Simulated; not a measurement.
Reaction (ligand exchange at a B–S bond): `B[S][GaH][SiH3]` + `BNCC` → `BN(B)CC` + `[SiH3][GaH][SH]`

Computed with an electronic-structure code on PBE0-D4/def2-TZVP structures; ΔE is electronic, products minus reactants. CCSD(T)/CBS is the MP2 limit (def2-TZVPP, def2-QZVPP) plus CCSD(T) − MP2 in def2-TZVPP, frozen cores. DFT in def2-TZVPP. For Ga outer-core shells are correlated without core-valence functions, which leaves a few kJ/mol of doubt a bond. Scalar relativity is left out up to krypton. One conformer a species, not always the lowest.

(1) Is it downhill or uphill in electronic energy at CCSD(T)/CBS, and by how much? (Best estimate.)

(2) What do these levels give: PBE-D4, ωB97M-V, PBE0, CAM-B3LYP, SCS-MP2/def2-QZVPP, MP2/CBS(def2)? (Estimate.)

Largest T1 diagnostic among the species: 0.014.

Answers

(1) Computed: Downhill: ΔE = -0.17 eV.

(2) The calculation gave: PBE-D4 -0.06, ωB97M-V -0.18, PBE0 -0.10, CAM-B3LYP -0.21, SCS-MP2/def2-QZVPP -0.20, MP2/CBS(def2) -0.17 eV.

Leaving LDA and LC-ωPBE aside and taking each functional with its dispersion term where it has one, the values, not all of them listed here, spread over 0.14 eV, from CAM-B3LYP-D4 to PBE-D4. LDA lies −0.05 eV from PBE without D4. From PBE to PBE0 (25 % exact exchange), in def2-TZVPP and without D4, ΔE moves by −0.04 eV.

Wall times of runs on species here (8 to 14 atoms): PBE-D4/def2-TZVPP single point (4 runs), 2.4 to 5.5 s each on 2 to 4 threads; PBE0-D4/def2-TZVP vibrational analysis (4 runs), 69 s to 2.9 min each on 2 to 4 threads, plus one NVIDIA H100 GPU for one of the runs. They ran on various AMD EPYC and Intel Xeon processors (where recorded). Some hosts and some GPUs were shared, so the times are rough. The program was a development build.
